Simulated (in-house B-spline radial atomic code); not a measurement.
## Ionising Cm⁶⁺ with different functionals

Computed with a B-spline radial code for spherical atoms: scalar-relativistic (spin-free X2C) Hamiltonian, Fermi nucleus of rms radius 5.81532 fm, spin-polarised at highest spin, spherical fractional occupations for the functionals, the average over the highest-spin determinants for Hartree-Fock. The ionisation energy is the difference of two self-consistent energies, [Rn] 5f4 → [Xe] 4f14 5d10 5f5 6s2 6p4, without Breit or QED terms; ε is the level of the shell that loses the electron (its least bound occupied spin orbital). The two configurations differ by more than the removed electron. There is no spin-orbit coupling in this Hamiltonian.

Hybrids are left out here: with spherical fractional occupations of an open shell their exact exchange keeps a self-interaction that integer-occupation calculations don't have.

```json
{"method": "Hartree-Fock", "rung": "Hartree-Fock", "ΔSCF (eV)": "106.45", "-ε(6p) (eV)": "98.69"}
{"method": "LDA VWN5", "rung": "LDA", "ΔSCF (eV)": "108.24", "-ε(6p) (eV)": "92.64"}
{"method": "LDA PW92", "rung": "LDA", "ΔSCF (eV)": "108.24", "-ε(6p) (eV)": "92.63"}
{"method": "LDA exchange-only", "rung": "LDA", "ΔSCF (eV)": "105.77", "-ε(6p) (eV)": "90.73"}
{"method": "PBE", "rung": "GGA", "ΔSCF (eV)": "107.25", "-ε(6p) (eV)": "92.27"}
{"method": "PBEsol", "rung": "GGA", "ΔSCF (eV)": "107.49", "-ε(6p) (eV)": "92.36"}
{"method": "BLYP", "rung": "GGA", "ΔSCF (eV)": "107.54", "-ε(6p) (eV)": "92.08"}
{"method": "RPBE", "rung": "GGA", "ΔSCF (eV)": "107.05", "-ε(6p) (eV)": "92.22"}
{"method": "PW91", "rung": "GGA", "ΔSCF (eV)": "107.46", "-ε(6p) (eV)": "92.37"}
{"method": "BP86", "rung": "GGA", "ΔSCF (eV)": "107.69", "-ε(6p) (eV)": "92.44"}
{"method": "AM05", "rung": "GGA", "ΔSCF (eV)": "107.59", "-ε(6p) (eV)": "92.40"}
{"method": "OLYP", "rung": "GGA", "ΔSCF (eV)": "106.74", "-ε(6p) (eV)": "92.47"}
{"method": "TPSS", "rung": "meta-GGA", "ΔSCF (eV)": "107.29", "-ε(6p) (eV)": "92.37"}
{"method": "SCAN", "rung": "meta-GGA", "ΔSCF (eV)": "108.33", "-ε(6p) (eV)": "93.08"}
{"method": "r2SCAN", "rung": "meta-GGA", "ΔSCF (eV)": "107.53", "-ε(6p) (eV)": "92.87"}
{"method": "revTPSS", "rung": "meta-GGA", "ΔSCF (eV)": "107.31", "-ε(6p) (eV)": "92.46"}
```

Q: How do they compare with the NIST value?

A: NIST lists 97 eV ± 5 (tabulated theory, ground level to ground level). Errors run from +8.77 to +11.33 eV. The correlated functionals all miss on the same side by more than they spread, so the cause is common to them (spin-orbit coupling, Breit-QED terms, multiplet and fine-structure energies, or a listed next ion that isn't the cheapest removal here) and closeness doesn't rank the functionals. Hartree-Fock also lacks correlation.

Timing: 16 timed runs behind this took 0.33 to 0.62 s of wall time each (median 0.37 s), on one thread (processor not recorded).
